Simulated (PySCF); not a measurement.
## Am⁵³⁺: ionisation energy

Am⁵³⁺ [Kr] 4d6 [4d3/2^4 4d5/2^2, M_J = 4] → Am⁵⁴⁺ [Kr] 4d5 [4d3/2^4 4d5/2^1, M_J = 5/2], as a difference of total energies. Computed with PySCF 2.14 in an uncontracted even-tempered set (16 s from 8.3 bohr⁻², ratio 2.8; 14 p from 11 bohr⁻², ratio 2.8; 9 d from 11 bohr⁻², ratio 2.8; 3 f from 43 bohr⁻², ratio 3), with the two-component X2C-1e Hamiltonian. Correlated levels: [Ar] 3d10 frozen; the 90 highest virtual spinors dropped. "Screened" scales the spin-orbit matrix elements by Boettger's factors to mimic the two-electron term; Breit and QED terms are absent.

| method | ionisation energy (eV) |
| --- | --- |
| GHF (spin-free) | 3196.3 |
| GMP2 (spin-free) | 3196.7 |
| GHF (screened spin-orbit) | 3177.5 |
| GMP2 (screened spin-orbit) | 3177.2 |

Breit and QED terms and the two-electron picture change are absent.

The spin-free rows relax to the high-spin LS determinant and lack the spin-orbit shift.

The labels give the starting determinants; with spin-orbit coupling the two ends relaxed to ⟨J²⟩ = 20.00, ⟨L²⟩ = 13.82, ⟨S²⟩ = 2.89 and ⟨J²⟩ = 8.75, ⟨L²⟩ = 7.22, ⟨S²⟩ = 2.79.

For comparison: 3178 ± 5 eV (theoretical estimate listed by NIST; NIST Atomic Spectra Database, ionization energies).
